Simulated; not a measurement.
Question: The mean radii <r> (bohr) of the occupied orbitals of an atom or ion are listed with their occupations. Calculated with a radial shooting solver on a logarithmic mesh with Libxc functionals: scalar-relativistic Kohn-Sham, PBEsol, spin-polarised, spherical densities, finite nucleus; Fermi nuclear charge, rms radius of each element as measured or else 0.836 A^(1/3) + 0.57 fm.

| orbital | occ. | <r> |
|---|---|---|
| 1s | 2 | 0.01456 |
| 2s | 2 | 0.06048 |
| 2p | 6 | 0.05549 |
| 3s | 2 | 0.1460 |

Name the element and its charge. Open shells, if any, are filled with parallel spins first.

Answer: Z = 88, radium, charge +76: Ra76+ in [Ne] 3s2. The 1s radius gives Z: for a bare nucleus <r> = (2 gamma + 1)/(2Z) with gamma = sqrt(1 - (Z/c)^2), 0.01439 bohr for Z = 88, and screening makes it slightly larger (0.01456 here). The occupations add up to 12, and the charge is Z minus that.

Timing: the calculation behind this took 0.1 s (wall time) on one thread (processor not recorded).
